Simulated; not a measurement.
Ti2+, configuration [Ne] 3s2 3p5.5 3d2 4d0.5 (fractional occupations, a model configuration). Method: non-relativistic Kohn-Sham, PBE, spin-polarised, spherical densities, point nucleus; open shells are filled with parallel spins first; computed with a radial shooting solver on a logarithmic mesh with Libxc functionals.

Unscreened Slater integrals over Kohn-Sham orbitals (eV). They are taken over the spin-up orbitals. Empty in this configuration: 4s.

integral     value
F0(4d,4d)   5.2126
F2(4d,4d)   2.7432
F4(4d,4d)   1.8482
F0(4d,3d)   6.9376
F2(4d,3d)   1.3268
F4(4d,3d)  0.59773
G0(4d,3d)  0.56029
G2(4d,3d)  0.56833
G4(4d,3d)  0.41258
F0(4d,3p)   7.0776
F2(4d,3p)   1.1438
G1(4d,3p)  0.64509
G3(4d,3p)  0.46066
F0(4d,3s)   7.1228
G2(4d,3s)  0.57845
F0(4d,4s)   6.1865
G2(4d,4s)   1.7999
F0(3d,3d)   19.010
F2(3d,3d)   8.8912
F4(3d,3d)   5.5514
F0(3d,3p)   20.744
F2(3d,3p)   9.8772
G1(3d,3p)   12.319
G3(3d,3p)   7.4497
F0(3d,3s)   21.283
G2(3d,3s)   9.3492
F0(3d,4s)   10.679
G2(3d,4s)   1.5325
F0(3p,3p)   22.992
F2(3p,3p)   11.575
F0(3p,3s)   23.655
G1(3p,3s)   15.748
F0(3p,4s)   10.977
G1(3p,4s)  0.83982
F0(3s,3s)   24.385
F0(3s,4s)   11.050
G0(3s,4s)  0.59690
F0(4s,4s)   8.6428

Derived for the open shells (J is the average intra-shell exchange parameter used in DFT+U). 3p: J = F2/5 = 2.315 eV. 3d: Racah B = F2/49 - 5 F4/441 = 0.1185 eV, C = 35 F4/441 = 0.4406 eV, C/B = 3.72, F4/F2 = 0.624, J = (F2 + F4)/14 = 1.032 eV. 4d: Racah B = F2/49 - 5 F4/441 = 0.03503 eV, C = 35 F4/441 = 0.1467 eV, C/B = 4.19, F4/F2 = 0.674, J = (F2 + F4)/14 = 0.3280 eV.

Timing: the calculation behind this took 0.16 s of wall time on one thread (processor not recorded).
